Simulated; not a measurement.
Reactions of C3H11BSi (`CCB(C)[SiH3]`).

Computed with an electronic-structure code on PBE0-D4/def2-TZVP structures; ΔE is electronic, products minus reactants. CCSD(T)/CBS adds triple-zeta CCSD(T) − MP2 to the extrapolated MP2 energy (def2 sets, frozen cores). This one scheme is used for every species. DFT in def2-TZVPP. B3LYP here is the variant with VWN-RPA as its local correlation; programs differ in this. Open shells (•) are unrestricted, without spin–orbit coupling. For Br, Mg outer-core shells are correlated without core-valence functions, which leaves a few kJ/mol of doubt a bond. Scalar relativity is left out up to krypton. One conformer a species, not always the lowest.

| reaction | MP2/CBS(def2) (eV) | HF/CBS(def2) (eV) | B3LYP-D4 (eV) |
| --- | --- | --- | --- |
| `CCB(C)[SiH3]` + `[OH][Al]([OH])[Br]` → `[OH][Al]([Br])[O][SiH3]` + `CBCC` | -1.38 | -1.71 | -1.32 |
| `CCB(C)[SiH3]` → `CB[SiH3]` + `C=C` | 1.66 | 1.14 | 1.47 |
| `CCB(C)[SiH3]` + `[OH][Mg][SH]` → `[SiH3][O][Mg][SH]` + `CBCC` | -1.53 | -1.83 | -1.45 |
| `CCB(C)[SiH3]` → `C[B]CC`• + `[SiH3]`• | 3.81 | 2.64 | 3.60 |
| `CCB(C)[SiH3]` + HCl → `CB([SiH3])Cl` + `CC` | -1.10 | -1.18 | -1.10 |
| `CCB(C)[SiH3]` + `FCS` → `CB(F)[SiH3]` + `CCCS` | -2.07 | -2.05 | -1.94 |
| `CCB(C)[SiH3]` + H₂ → `CB(C)[SiH3]` + CH₄ | -0.77 | -1.03 | -0.85 |
| `CCB(C)[SiH3]` + H₂O → `CCB(C)O` + SiH₄ | -1.71 | -1.94 | -1.75 |

(1) Give the CCSD(T)/CBS values in the same order. (Best estimate.)

Largest T1 diagnostic: 0.015, for `[SiH3]`•.

Answers

(1) The program gave: -1.32, 1.52, -1.48, 3.78, -1.07, -2.01, -0.81, -1.70 eV.

Wall-clock times of runs on species here (2 to 16 atoms): PBE0-D4/def2-TZVPP single point (22 runs), 0.05 to 6.5 s each; PBE0-D4/def2-TZVP vibrational analysis (20 runs), 0.15 s to 7.9 min each. They ran on 2 to 4 threads of various AMD EPYC, Arm Neoverse and Intel Xeon processors (where recorded). Some hosts were shared with other jobs. The program was a development build.
